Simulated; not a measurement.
The numbers below are computed, except where a source is named.
Hf III, 70 electrons, occupied as [Xe] 4f14 5d1 6s1 (not the ground configuration). Level of theory: scalar-relativistic Kohn-Sham, PBEsol, spin-polarised, spherical densities, point nucleus; open shells are filled with parallel spins first (spin-orbit coupling, left out, can overturn this in heavy ions) (a radial shooting solver on a logarithmic mesh with Libxc functionals).

Local quantities along the radius. ELF = 1/(1 + alpha^2) is the electron localisation function; alpha = (tau - tau_W)/tau_unif compares the Pauli kinetic energy density with that of the uniform gas (summed over spins); -r V(r) is the screened charge that the Kohn-Sham potential of spin up presents (atomic units); r v_xc is r times the local exchange-correlation potential of spin up (hartree bohr). tau is taken from the large components.

r (bohr),ELF,alpha,-r V(r),r v_xc
0.001094,0.999,0.02371,71.55,-0.1152
0.001273,0.999,0.02446,71.47,-0.1255
0.001482,0.999,0.02545,71.38,-0.1374
0.001726,0.999,0.02675,71.27,-0.1513
0.002009,0.999,0.02841,71.14,-0.1670
0.00232,0.999,0.03044,71.00,-0.1837
0.002701,0.999,0.03317,70.83,-0.2034
0.003145,0.999,0.03672,70.63,-0.2251
0.003661,0.998,0.04138,70.41,-0.2489
0.004262,0.998,0.04757,70.14,-0.2745
0.004961,0.997,0.05593,69.84,-0.3019
0.00573,0.996,0.06675,69.51,-0.3290
0.00667,0.993,0.08272,69.11,-0.3585
0.007765,0.989,0.1058,68.65,-0.3881
0.00904,0.981,0.1401,68.13,-0.4169
0.01052,0.964,0.1924,67.54,-0.4441
0.01215,0.933,0.2686,66.90,-0.4671
0.01415,0.866,0.3937,66.15,-0.4879
0.01647,0.744,0.5860,65.29,-0.5044
0.01918,0.576,0.8585,64.33,-0.5176
0.02232,0.421,1.174,63.26,-0.5302
0.02578,0.340,1.392,62.12,-0.5474
0.03001,0.341,1.389,60.80,-0.5819
0.03494,0.426,1.161,59.35,-0.6394
0.04068,0.563,0.8812,57.75,-0.7119
0.04736,0.683,0.6810,55.99,-0.7841
0.05469,0.739,0.5943,54.17,-0.8411
0.06367,0.725,0.6154,52.09,-0.8814
0.07412,0.625,0.7748,49.84,-0.8980
0.08629,0.460,1.084,47.42,-0.8980
0.1005,0.349,1.365,44.85,-0.9067
0.1169,0.381,1.276,42.16,-0.9667
0.1351,0.525,0.9517,39.52,-1.066
0.1572,0.676,0.6917,36.63,-1.163
0.183,0.728,0.6119,33.67,-1.214
0.2131,0.644,0.7429,30.66,-1.198
0.2481,0.411,1.197,27.62,-1.127
0.2865,0.261,1.683,24.74,-1.079
0.3335,0.343,1.383,21.80,-1.175
0.3883,0.575,0.8594,18.90,-1.310
0.452,0.702,0.6519,16.12,-1.410
0.5262,0.696,0.6610,13.58,-1.427
0.6077,0.599,0.8186,11.46,-1.371
0.7075,0.444,1.118,9.542,-1.273
0.8236,0.351,1.359,7.952,-1.194
0.9588,0.384,1.266,6.668,-1.167
1.116,0.495,1.010,5.636,-1.161
1.289,0.567,0.8741,4.849,-1.134
1.501,0.541,0.9218,4.194,-1.066
1.747,0.412,1.196,3.693,-0.9713
2.034,0.273,1.633,3.327,-0.8765
2.368,0.236,1.798,3.082,-0.8136
2.756,0.318,1.466,2.926,-0.7792
3.183,0.445,1.117,2.786,-0.7116
3.706,0.516,0.9688,2.607,-0.5753
4.314,0.465,1.074,2.469,-0.4581
5.022,0.296,1.543,2.413,-0.4103
5.847,0.107,2.890,2.349,-0.3488
6.753,0.021,6.772,2.241,-0.2405
7.861,0.002,22.25,2.131,-0.1311

On this mesh the ELF has minima near r = 0.026, 0.10, 0.29, 0.82, 2.4 bohr, which separate the shells, and maxima near 0.055 (0.74), 0.18 (0.73), 0.45 (0.70), 1.3 (0.57), 3.7 (0.52).

Run time: the calculation behind this took 0.32 s of wall time on one thread (processor not recorded).
